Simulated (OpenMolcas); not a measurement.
## Pa4+ in a point-charge field

Pa4+ among 8 point charges of -1 e arranged as a cube (Oh), 2.31 Å from the ion.

```json
{"Program": "OpenMolcas", "Method": "CASSCF", "Basis": "ANO-RCC-VTZP [9s8p6d4f2g1h]", "Scalar Hamiltonian": "DKH2, point nucleus", "Active space": "1 electron in 7 orbitals (5f)", "State averaging": "2S+1 = 2 odd, 7 roots", "Spin-orbit coupling": "state interaction with AMFI integrals over the reference wave functions"}
```

The lowest spin-free states (labels of O, the rotations of Oh), above the lowest:

| State | Degeneracy | E (cm-1) | Free-ion L (%) |
| --- | --- | --- | --- |
| 2T1 | 3 | 0.0 | F (100) |
| 2T2 | 3 | 460.3 | F (100) |
| 2A2 | 1 | 2287 | F (100) |

The lowest levels with spin-orbit coupling:

```json
{"E (cm-1)": "0.0", "Degeneracy": "4", "Label": "Γ8", "2S+1": "2", "J": "2.50", "|mJ| (%)": "1/2 (50)", "g": ""}
{"E (cm-1)": "923.0", "Degeneracy": "2", "Label": "Γ7", "2S+1": "2", "J": "2.52", "|mJ| (%)": "3/2 (82)", "g": "1.52 1.52 1.52"}
{"E (cm-1)": "6170", "Degeneracy": "2", "Label": "Γ6", "2S+1": "2", "J": "3.50", "|mJ| (%)": "1/2 (58)", "g": "2.67 2.67 2.67"}
{"E (cm-1)": "6500", "Degeneracy": "4", "Label": "Γ8", "2S+1": "2", "J": "3.50", "|mJ| (%)": "3/2 (37)", "g": ""}
{"E (cm-1)": "7850", "Degeneracy": "2", "Label": "Γ7", "2S+1": "2", "J": "3.48", "|mJ| (%)": "5/2 (74)", "g": "3.52 3.52 3.52"}
```

Powder χT (cm3 K/mol): 0.487 at 2 K, 0.491 at 10 K, 0.509 at 50 K, 0.533 at 100 K, 0.579 at 200 K, 0.622 at 300 K. The effective moment at 300 K is 2.828 √(χT) = 2.23 μB.

Hund's rules give f1 the level 2F5/2 with g = 0.857, so an isolated free-ion multiplet has χT = g² J(J+1) / 8 = 0.804 cm3 K/mol. The computed 0.622 at 300 K differs by -23 %, through the field's splitting, the mixing of terms and any other multiplet in reach.

Stevens parameters of the J = 5/2 multiplet, which is 923 cm-1 wide (cm-1, z along the main axis): B40 = -2.554e+00, B44 = -1.289e+01.

Point charges carry no covalency, so the field is a model and not that of real ligands. No measured value stands beside these numbers.

The OpenMolcas run behind this took 6.2 s of wall time on one thread (processor not recorded).
